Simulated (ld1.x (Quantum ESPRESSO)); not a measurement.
Logarithmic derivatives: gold (Au), TM

gold, norm-conserving Troullier–Martins (Kleinman–Bylander form), made with ld1.x (Quantum ESPRESSO) 7.5 (PBEsol, scalar-relativistic). Core [Xe] 4f14, reference 5d10 6s1 6p0. Waves: 6s (bound): rc 2.40 bohr; 6p (bound, empty): rc 3.30 bohr; 5d (bound): rc 2.35 bohr. Local part: all-electron potential smoothed inside 2.50 bohr (lloc = -2). Core correction: Bessel-smoothed model core inside 1.65 bohr.

The phase is arctan(r·u′/u) with u = r·R(r), unwrapped; energies in Ry, scanned from -3 to 5 Ry. A pole is an energy at which the radial function vanishes at the test radius. The pseudo phase is shifted by a multiple of π to meet the all-electron one at the reference energy, and phase errors are pseudo minus all-electron; the curves can meet again beyond the range given. Levels narrower than the energy grid can be missing from the lists of poles.

Q: For each channel, where are the poles, and over which energies does the pseudopotential scatter like the atom?

A:

| channel | radius (bohr) | reference energy (Ry) | poles, all-electron | poles, pseudo | unbroken range about the reference energy with phases within 0.05 rad | phase error 1 Ry above the reference energy (rad) |
| --- | --- | --- | --- | --- | --- | --- |
| s | 3.62 | -0.43 | 0.00, 3.98 | -0.00, 3.03 | below 1.2 | -0.006 |
| p | 3.62 | -0.05 | 0.93 | 0.89, 3.43 | below 1.5 | -0.013 |
| d | 3.62 | -0.51 | -0.45, 2.54 | -0.45, 2.72 | below 0.7 | +0.019 |

Phases in the s channel:

| E (Ry) | all-electron | pseudo |
| --- | --- | --- |
| -3.00 | 1.398 | 1.398 |
| -2.76 | 1.388 | 1.388 |
| -2.52 | 1.377 | 1.377 |
| -2.28 | 1.364 | 1.364 |
| -2.04 | 1.348 | 1.347 |
| -1.80 | 1.326 | 1.326 |
| -1.56 | 1.296 | 1.295 |
| -1.32 | 1.249 | 1.249 |
| -1.08 | 1.167 | 1.167 |
| -0.84 | 0.970 | 0.969 |
| -0.60 | 0.107 | 0.105 |
| -0.36 | -1.206 | -1.206 |
| -0.12 | -1.503 | -1.504 |
| 0.12 | -1.619 | -1.620 |
| 0.36 | -1.693 | -1.696 |
| 0.60 | -1.758 | -1.764 |
| 0.84 | -1.832 | -1.845 |
| 1.08 | -1.936 | -1.968 |
| 1.32 | -2.120 | -2.216 |
| 1.56 | -2.546 | -2.895 |
| 1.80 | -3.450 | -3.903 |
| 2.04 | -4.098 | -4.322 |
| 2.28 | -4.357 | -4.492 |
| 2.52 | -4.481 | -4.586 |
| 2.76 | -4.554 | -4.650 |
| 3.00 | -4.603 | -4.705 |
| 3.24 | -4.639 | -4.764 |
| 3.48 | -4.667 | -4.860 |
| 3.72 | -4.690 | -5.201 |
| 3.96 | -4.710 | -7.303 |
| 4.20 | -4.729 | -7.665 |
| 4.44 | -4.748 | -7.755 |
| 4.68 | -4.766 | -7.800 |
| 4.92 | -4.786 | -7.831 |

Run time: the run behind this needed 2 s on one thread (processor not recorded).
